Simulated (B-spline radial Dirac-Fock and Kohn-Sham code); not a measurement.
# X-ray lines that fill the L1 vacancy in Ra⁶⁺

System: the Ra⁶⁺ ion, configuration [Xe] 4f14 5d10 6s2 6p2.

The run's input, task.json:

```json
{"items": [{
  "Z": 88,
  "q": 6,
  "cfg": [[1, 0, 2], [2, 0, 2], [2, 1, 6], [3, 0, 2], [3, 1, 6], [3, 2, 10], [4, 0, 2], [4, 1, 6], [4, 2, 10], [4, 3, 14], [5, 0, 2], [5, 1, 6], [5, 2, 10], [6, 0, 2], [6, 1, 2]],
  "A": 226,
  "rrms": 5.7211,
  "do": ["binding", "quiet", "decay"],
  "holes": ["K", "L1", "L2", "L3", "M1", "M2", "M3", "M4", "M5", "N1", "N2", "N3", "N4", "N5", "N6", "N7"]
}]}
```

Command: `python xray_run.py task.json out`

Level of theory: independent-particle radiative and Coulomb Auger rates from relativistic LDA hole-state orbitals, with Dirac-Fock energies; a radial B-spline solver.

```csv
line,multipole,energy (eV),width (meV),share (%)
L1-L2,E1,754.6,0.267,0.0137
L1-L3,E1,3794.2,85.2,4.37
Lβ4 (L1-M2),E1,14749.1,671,34.4
Lβ3 (L1-M3),E1,15447.4,648,33.2
L1-M4,E2,15988.6,28.3,1.45
L1-M5,E2,16131.3,42.2,2.16
Lγ2 (L1-N2),E1,18175.3,178,9.10
Lγ3 (L1-N3),E1,18354.6,192,9.85
L1-N4,E2,18598.1,4.51,0.231
L1-N5,E2,18631.4,7.22,0.370
L1-O2,E1,19041.9,40.9,2.10
Lγ4 (L1-O3),E1,19081.1,44.8,2.30
L1-O4,E2,19169.3,0.758,0.0389
L1-O5,E2,19175.0,1.23,0.0629
L1-P2,E1,19232.2,2.88,0.148
L1-P3,E1,19240.0,3.28,0.168
```

The listed lines hold 100.0 % of the radiative rate. The radiative width is 1.95 eV in the length form and 1.96 eV in the velocity form; the two differ because the transition energies are not eigenvalue differences of the potential that gave the orbitals.

Values without a named source are computed, but for edge energies of neutral atoms, which are taken from tables.
